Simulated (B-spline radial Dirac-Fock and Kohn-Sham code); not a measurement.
## Elastic scattering of 59.2 keV positrons by the U atom

The computed values come from an atomic code on a B-spline grid: relativistic (Dirac) partial waves in the static field of the Dirac-Fock atom, without polarisation or absorption potentials.

| θ (°) | dσ/dΩ (a₀²/sr) | Sherman function |
| --- | --- | --- |
| 5 | 5.26 | 0.000 |
| 10 | 0.585 | 0.001 |
| 15 | 0.155 | 0.001 |
| 20 | 0.0591 | 0.002 |
| 25 | 0.0270 | 0.003 |
| 30 | 0.0141 | 0.003 |
| 35 | 0.00816 | 0.004 |
| 40 | 0.00509 | 0.005 |
| 45 | 0.00336 | 0.006 |
| 50 | 0.00232 | 0.006 |
| 55 | 0.00166 | 0.007 |
| 60 | 0.00122 | 0.008 |
| 65 | 0.000927 | 0.008 |
| 70 | 0.000720 | 0.009 |
| 75 | 0.000571 | 0.009 |
| 80 | 0.000461 | 0.009 |
| 85 | 0.000379 | 0.010 |
| 90 | 0.000317 | 0.010 |
| 95 | 0.000269 | 0.010 |
| 100 | 0.000231 | 0.010 |
| 105 | 0.000201 | 0.010 |
| 110 | 0.000177 | 0.010 |
| 115 | 0.000158 | 0.009 |
| 120 | 0.000142 | 0.009 |
| 125 | 0.000129 | 0.008 |
| 130 | 0.000118 | 0.008 |
| 135 | 0.000110 | 0.007 |
| 140 | 0.000102 | 0.007 |
| 145 | 9.65e-05 | 0.006 |
| 150 | 9.17e-05 | 0.005 |
| 155 | 8.79e-05 | 0.004 |
| 160 | 8.49e-05 | 0.004 |
| 165 | 8.26e-05 | 0.003 |
| 170 | 8.10e-05 | 0.002 |
| 175 | 8.01e-05 | 0.001 |

The total elastic cross section is 1.52 a₀², the first transport cross section 0.00939 a₀² and the second, weighted with (3/2) sin²θ, 0.0224 a₀². The mean deflection is ⟨1 − cos θ⟩ = 0.00619, and 0.066 % of the collisions scatter beyond 90°.

Phase shifts modulo π (rad) for κ = −1 to −5: -0.967, -0.078, 0.466, 0.842, 1.123.
